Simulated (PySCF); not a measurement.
Someone meant to run HF/STO-3G (PySCF) on C6H10O2, singlet, at a GFN2-xTB geometry.

PySCF was given this input:
```python
from pyscf import gto, scf

mol = gto.Mole()
mol.atom = '''
    C    -2.037739    1.525336   -0.863133
    C    -1.492699    0.510860   -0.199609
    C    -2.231170   -0.355686    0.768326
    C    -0.052231    0.213272   -0.430183
    O     0.663538    0.834702   -1.177804
    O     0.360050   -0.841694    0.285861
    C     1.730149   -1.214871    0.156701
    C     2.622676   -0.381576    1.065746
    H    -1.445746    2.109683   -1.546924
    H    -3.072908    1.796306   -0.745370
    H    -1.763684   -0.304258    1.749977
    H    -2.196122   -1.394146    0.444151
    H    -3.267849   -0.039824    0.848323
    H     2.035075   -1.089748   -0.887734
    H     1.764346   -2.271378    0.431740
    H     3.648894   -0.728695    0.986957
    H     2.580146    0.663312    0.768217
    H     2.295236   -0.469322    2.099111
'''
mol.basis = 'sto-3g'
mol.charge = 1
mol.spin = 0
mol.verbose = 4
mol.build()

mf = scf.RHF(mol)
mf.kernel()
```

It wrote (shortened):

```
Traceback (most recent call last):
  File "input.py", line 28, in <module>
  File "site-packages/pyscf/gto/mole.py", line 2604, in build
  File "site-packages/pyscf/gto/mole.py", line 2392, in nelec
RuntimeError: Electron number 61 and spin 0 are not consistent
Note mol.spin = 2S = Nalpha - Nbeta, not 2S+1
```

Diagnose this run.

The charge was typed as 1. The program stops before any SCF cycle: `RuntimeError: Electron number 61 and spin 0 are not consistent`. Mend: charge=0.
```diff
 mol.basis = 'sto-3g'
-mol.charge = 1
+mol.charge = 0
 mol.spin = 0
```
The mended run converges to -377.90939 Eh.
